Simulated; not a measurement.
The numbers below are computed, except where a source is named.
Species: Fe4+. Configuration: [Ar] 3d4.

Level of theory: scalar-relativistic Kohn-Sham, PBEsol, spin-polarised, spherical densities, point nucleus; open shells are filled with parallel spins first (a radial shooting solver on a logarithmic mesh with Libxc functionals).

Energy parts (Ry):
| part | energy |
|---|---|
| total | -2534.65416 |
| kinetic | 2565.03950 |
| electron-nucleus | -5967.56464 |
| Hartree | 973.56960 |
| exchange-correlation | -105.69863 |

Orbitals (lengths in bohr, moments of r in powers of bohr; <r^-3> diverges for s and p1/2; r(max) is where P^2 peaks):
| orbital | occ. | eigenvalue (Ry) | <1/r> | <r> | <r^-3> | r(max) |
|---|---|---|---|---|---|---|
| 1s down | 1 | -518.2999 | 25.96 | 0.05850 | - | 0.03829 |
| 1s up | 1 | -518.2994 | 25.96 | 0.05850 | - | 0.03829 |
| 2s up | 1 | -64.75993 | 5.549 | 0.2674 | - | 0.2227 |
| 2s down | 1 | -64.57848 | 5.560 | 0.2669 | - | 0.2225 |
| 2p up | 3 | -55.85115 | 5.446 | 0.2359 | 479.1 | 0.1800 |
| 2p down | 3 | -55.71332 | 5.456 | 0.2353 | 481.1 | 0.1798 |
| 3s up | 1 | -11.33015 | 1.784 | 0.7945 | - | 0.6956 |
| 3s down | 1 | -10.94606 | 1.773 | 0.7979 | - | 0.6969 |
| 3p up | 3 | -8.80136 | 1.658 | 0.8277 | 64.10 | 0.7045 |
| 3p down | 3 | -8.42339 | 1.646 | 0.8333 | 62.90 | 0.7065 |
| 3d up | 4 | -4.79862 | 1.391 | 0.9117 | 6.402 | 0.6730 |
| 3d down | 0 | -4.42797 | 1.367 | 0.9334 | 6.204 | 0.6810 |
| 4s up | 0 | -3.24760 | 0.6518 | 2.061 | - | 1.880 |
| 4s down | 0 | -3.09015 | 0.6375 | 2.097 | - | 1.912 |
| 4p up | 0 | -2.62976 | 0.5810 | 2.296 | 9.800 | 2.091 |

The highest occupied level is 3d up at -65.289 eV. Spin moment in Bohr magnetons: 4. Summed over all electrons, <r^2> = 10.98 bohr^2, which gives a Langevin (diamagnetic) susceptibility term of -8.69 x 10^-6 cm^3/mol. For comparison, the ionisation energy in NIST's Atomic Spectra Database is 75.0 eV (semi-empirical). In exact Kohn-Sham theory the highest level is minus the ionisation energy, but local and semilocal functionals leave it too shallow, through self-interaction and a potential that decays too fast; potentials with the right tail come closer.

The calculation behind this took 0.15 s on one thread (processor not recorded).
